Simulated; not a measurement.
`CO[SiH2][AlH2]` + `BN[SiH](F)F` → `BN[SiH2]OC` + `F[SiH](F)[AlH2]`  (redistribution)

Isolated molecules relaxed with PBE0-D4/def2-TZVP; ΔE leaves out vibrations. CBS: MP2 limit from def2 TZ/QZ plus the TZ coupled-cluster correction, frozen cores. Functionals use def2-TZVPP. B3LYP here is the variant with VWN-RPA as its local correlation; programs differ in this. One conformer a species, not always the lowest.

`CO[SiH2][AlH2]`:

Z-matrix (Å, degrees):
```
C
O 1 1.409
H 1 1.092 2 108.4
H 1 1.097 2 111.4 3 -119.4
H 1 1.097 2 111.4 3 119.4
Si 2 1.654 1 121.6 3 -179.6
Al 6 2.459 2 108.9 1 179.9
H 6 1.500 2 109.6 1 -57.1
H 6 1.500 2 109.5 1 56.9
H 7 1.588 6 122.1 2 -0.1
H 7 1.591 6 118.8 2 180.0
```

`BN[SiH](F)F`:

Cartesian coordinates in Å:
```
B -0.762 -1.361 -0.041
N 0.341 -0.528 0.206
Si 0.365 1.164 -0.067
F 0.656 1.931 1.288
F 1.571 1.537 -1.025
H -0.682 -2.531 0.185
H -1.764 -0.872 -0.477
H 1.178 -0.961 0.574
H -0.904 1.619 -0.643
```

`BN[SiH2]OC`:

```xyz
13

B     0.428   -0.530   -2.623
N    -0.437   -0.172   -1.581
Si    0.014    0.587   -0.093
O    -0.175   -0.505    1.114
C    -0.140   -0.163    2.480
H    -0.010   -1.061   -3.603
H     1.596   -0.290   -2.513
H    -1.415   -0.396   -1.701
H     1.421    1.034   -0.228
H    -0.879    1.746    0.189
H     0.881    0.062    2.807
H    -0.508   -1.014    3.055
H    -0.775    0.704    2.698
```

`F[SiH](F)[AlH2]`:

Z-matrix (Å, degrees):
```
Si
F 1 1.601
Al 1 2.481 2 109.3
F 1 1.601 2 106.6 3 118.0
H 1 1.487 2 105.9 3 -129.4
H 3 1.587 1 119.9 2 -122.3
H 3 1.585 1 119.5 2 57.7
```

```csv
level,ΔE (kJ/mol),difference from CCSD(T)/CBS
PBE-D4,18.9,-1.6
r2SCAN-D4,22.5,2.0
PBE0-D4,21.2,0.7
B3LYP-D4,17.9,-2.6
ωB97X-V,19.0,-1.5
ωB97M-V,19.8,-0.7
B2PLYP,18.8,-1.7
PBE,18.6,-1.9
r2SCAN,22.5,2.0
PBE0,21.0,0.5
B3LYP,17.3,-3.2
HF/def2-TZVPP,20.6,0.1
MP2/def2-TZVPP,20.9,0.4
SCS-MP2/def2-TZVPP,19.3,-1.2
CCSD/def2-TZVPP,22.0,1.5
CCSD(T)/def2-TZVPP,22.1,1.6
HF/def2-QZVPP,19.9,-0.6
MP2/def2-QZVPP,19.8,-0.7
SCS-MP2/def2-QZVPP,18.2,-2.3
HF/CBS(def2),19.9,-0.6
MP2/CBS(def2),19.3,-1.2
CCSD/CBS(def2),20.4,-0.1
CCSD(T)/CBS,20.5,0
```

Largest T1 diagnostic among the species: 0.012.

CCSD(T)/CBS has its own doubt, a few kJ/mol and more with outer-core shells, so smaller differences from it don't rank the levels.

Wall times of runs on species here (7 to 13 atoms): PBE-D4/def2-TZVPP single point (4 runs), 3.1 to 6.6 s each on 2 to 4 threads; B3LYP-D4/def2-TZVPP single point (4 runs), 4.2 to 12 s each on 2 to 4 threads; wB97X-V/def2-TZVPP single point (4 runs), 7 to 17 s each on 2 to 4 threads; wB97M-V/def2-TZVPP single point (4 runs), 9.5 to 22 s each on 2 to 4 threads; PBE0-D4/def2-TZVP relaxation (4 runs), 32 s to 4.6 min each on 2 to 4 threads; PBE0-D4/def2-TZVP vibrational analysis (3 runs), 2.2 to 3.5 min each on 2 threads. They ran on various Arm Neoverse and Intel Xeon processors. The hosts were shared, and the program was a development build.
